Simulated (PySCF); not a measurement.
Constitutional and geometric isomers with formula CH3B2N. Gas-phase values, no solvent. One relaxed conformer stands for each flexible species; it need not be the lowest. Strings in code marks are SMILES.

The S1 excitation (TDA) from two functionals at the same geometries (PBE0-D3(BJ)/def2-TZVP), both in PySCF: PBE-D3(BJ)/def2-TZVP and PBE0-D3(BJ)/def2-TZVP. Excitations are Tamm–Dancoff values on a coarser integration grid. The basis has no diffuse functions, so Rydberg states are missing or too high. All species were run as closed-shell singlets. For `C=NB=B`, with its B=B bond and very low S1, the true ground state may be a triplet, so its excitation is that of an assumed singlet.

| species | PBE-D3(BJ)/def2-TZVP (eV) |
|---|---|
| `B1=C(B1)N` | 2.62 |
| `C=NB=B` | 0.83 |
| `B=C=BN` | 3.42 |
| `B(=C\N=B)/[H]` | 2.25 |

Question: What does PBE0-D3(BJ)/def2-TZVP give for each?

Answer: 
- `B1=C(B1)N`: 2.72
- `C=NB=B`: 0.70
- `B=C=BN`: 3.49
- `B(=C\N=B)/[H]`: 2.40
Over these rows, drawn at random from the members with no instability flagged (it was tested for open shells, ions and some series alone), PBE minus PBE0-D3(BJ): mean -0.04 eV, from -0.14 eV to +0.13 eV.
